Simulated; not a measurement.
A set of 12 reactions (group exchange), with CCSD(T)/CBS values in kJ/mol:

```tsv
reaction	ΔE
`C[SiH](O)C=O` + `O/C(F)=C\Br` → `O=C[SiH](O)O` + `C/C(F)=C/Br`	-128.8
`C#[C][ZnH]` + `BC[SiH3]` → `B[CH]([SiH3])[ZnH]` + `C#C`	14.7
`C#[C][GaH][SH]` + `BCO` → `C#CBCO` + `[SH][GaH2]`	-17.5
`[AlH2]/[N]=C\S` + `C=CF` → `F/C=[CH]/[AlH2]` + `N=CS`	67.0
`C[SiH2]C(=O)O` + `COC(C)=O` → `C[SiH2]OC(C)=O` + `CC(=O)O`	-169.6
`CC([SiH3])CCl` + `[SiH3]/C=C/[SiH3]` → `[SiH3]C=C([SiH3])[SiH3]` + `CCCCl`	-4.6
`CO[SiH](O)Br` + `COC(C)(O)F` → `CO[SiH](Br)OC` + `CC(O)(O)F`	6.5
`[CH3][GaH][O]CF` + CH₃SH → `[CH3][GaH][CH2]S` + `OCF`	74.6
`OB[SiH2][AlH2]` + `C#CCCCl` → `OBCCCl` + `C#C[SiH2][AlH2]`	-77.0
`[OH][AlH][BH][SeH]` + `O=CO` → `O=C(O)[SeH]` + `[BH2][AlH][OH]`	141.6
`C#[C][SnH2][CH3]` + `CB(N)F` → `[CH3][SnH2][B](N)F` + `C#CC`	60.1
`OB[SiH2][AlH2]` + `F/C=C/F` → `F/C=[C](\F)[AlH2]` + `OB[SiH3]`	-11.9
```

Computed with an electronic-structure code on PBE0-D4/def2-TZVP structures; ΔE is electronic, products minus reactants. CCSD(T)/CBS adds triple-zeta CCSD(T) − MP2 to the extrapolated MP2 energy (def2 sets, frozen cores). This one scheme is used for every species. Double bonds are as drawn, so ΔE can hold a change between cis and trans. Functionals use def2-TZVPP. B3LYP here is the variant with VWN-RPA as its local correlation; programs differ in this. def2 core potentials past Kr. For Br, Ga, Se, Sn outer-core shells are correlated without core-valence functions, which leaves a few kJ/mol of doubt a bond. Scalar relativity is left out up to krypton. One conformer a species, not always the lowest. Close contacts that the SMILES don't draw, and that count in the energies: O···B 1.68 Å in `BCO`; S···Ga 2.67 Å in `[CH3][GaH][CH2]S`.

Question: Give the mean, mean absolute and largest difference (level minus CCSD(T)/CBS, kJ/mol) for: r2SCAN-D4, B3LYP-D4, ωB97X-V, ωB97M-V, r2SCAN, B3LYP, HF/def2-TZVPP, MP2/def2-TZVPP, SCS-MP2/def2-TZVPP, CCSD/def2-TZVPP, CCSD(T)/def2-TZVPP, MP2/def2-QZVPP, SCS-MP2/def2-QZVPP, HF/CBS(def2). (Estimate.)

Answer: the program gave:
| level | mean | mean absolute | largest |
| --- | --- | --- | --- |
| r2SCAN-D4 | 1.1 | 5.0 | 14.6 |
| B3LYP-D4 | 0.0 | 7.0 | -16.6 |
| ωB97X-V | 1.3 | 5.4 | 11.1 |
| ωB97M-V | 0.0 | 3.8 | 9.8 |
| r2SCAN | 1.2 | 5.1 | 14.5 |
| B3LYP | 1.0 | 8.2 | -17.2 |
| HF/def2-TZVPP | -0.5 | 12.3 | 29.0 |
| MP2/def2-TZVPP | 0.6 | 3.5 | 11.6 |
| SCS-MP2/def2-TZVPP | 0.8 | 4.8 | 9.0 |
| CCSD/def2-TZVPP | 1.5 | 2.7 | 8.0 |
| CCSD(T)/def2-TZVPP | 2.1 | 2.5 | 6.2 |
| MP2/def2-QZVPP | -0.8 | 3.0 | 7.4 |
| SCS-MP2/def2-QZVPP | -0.5 | 4.4 | -8.2 |
| HF/CBS(def2) | -1.2 | 13.2 | 30.7 |

The largest T1 diagnostic in the set is 0.016, for `O=CO` (customary mark 0.02).

CCSD(T)/CBS is a level of theory with its own doubt, and the functionals carry their triple-zeta basis error, so these figures describe this set and don't rank the functionals.

Wall times of runs on species here (4 to 15 atoms): PBE0-D4/def2-TZVPP single point (47 runs), 0.35 to 8.5 s each on 2 to 4 threads, plus one NVIDIA H100 GPU for 4 of the runs; r2SCAN-D4/def2-TZVPP single point (47 runs), 0.65 to 13 s each on 2 to 4 threads, plus one NVIDIA H100 GPU for 4 of the runs; B97M-V/def2-TZVPP single point (32 runs), 0.85 to 23 s each on 2 to 4 threads; CCSD(T)/def2-QZVPP single point (5 runs), 8 s to 8 min each on 2 to 4 threads, plus one NVIDIA H100 GPU for 2 of the runs; PBE0-D4/def2-TZVP relaxation (47 runs), 2.4 s to 2.5 min each on 2 to 4 threads, plus one NVIDIA H100 GPU for 6 of the runs; PBE0-D4/def2-TZVP vibrational analysis (31 runs), 6 s to 4.1 min each on 2 to 4 threads, plus one NVIDIA H100 GPU for one of the runs. They ran on various AMD EPYC, Arm Neoverse and Intel Xeon processors (where recorded). Some hosts and some GPUs were shared with other jobs. The program was a development build.
